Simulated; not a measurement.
Reactions of `OBC(F)Cl`.

Computed with an electronic-structure code on PBE0-D4/def2-TZVP structures; ΔE is electronic, products minus reactants. CCSD(T)/CBS adds triple-zeta CCSD(T) − MP2 to the extrapolated MP2 energy (def2 sets, frozen cores). This one scheme is used for every species, atoms too. DFT in def2-TZVPP. B3LYP here is the variant with VWN-RPA as its local correlation; programs differ in this. No spin–orbit coupling; open shells (•) take unrestricted orbitals. Spin–orbit coupling would lower the free atoms: a little for B, C, Cl, F, O. Each species was taken in one conformer, which may not be the lowest. Close contacts that the SMILES don't draw, and that count in the energies: Cl···B 2.15 Å in `BC(F)Cl`.

```tsv
reaction	PBE0-D4 (kJ/mol)	CCSD/CBS(def2) (kJ/mol)	B3LYP-D4 (kJ/mol)	CCSD(T)/CBS(def2) (kJ/mol)
`OBC(F)Cl` + H₂ → `BC(F)Cl` + H₂O	116	121	127	121
`OBC(F)Cl` → `COB(F)Cl`	-274	-280	-276	-277
`OBC(F)Cl` + `C[SiH3]` → `FC(Cl)C[SiH3]` + `BO`	41	37	41	36
`OBC(F)Cl` + H₂S → `OBC(F)S` + HCl	-15	-15	-13	-15
`OBC(F)Cl` + H₂ → `OBCCl` + H–F	-111	-120	-102	-117
`OBC(F)Cl` + H₂ → `BO` + `FCCl`	-9	-15	-9	-10
`OBC(F)Cl` + `NCS` → `OBNCS` + `FCCl`	-117	-113	-118	-113
`OBC(F)Cl` + H–F → `FBC(F)Cl` + H₂O	10	10	7	11
`OBC(F)Cl` → `[CH]F` + `OBCl`	279	250	257	254
`OBC(F)Cl` → B• + C• + Cl• + F• + 3 H• + O•	3055	2978	3032	3034
```

Largest T1 diagnostic: 0.018, for `[CH]F`.

Wall-clock times of runs on species here (2 to 11 atoms): PBE0-D4/def2-TZVPP single point (19 runs), 0.05 to 3.6 s each; PBE0-D4/def2-TZVP vibrational analysis (17 runs), 0.15 s to 2.6 min each. They ran on 2 to 4 threads of Arm Neoverse V1 or Arm Neoverse V2 (where recorded). Some hosts were shared, and the program was a development build.
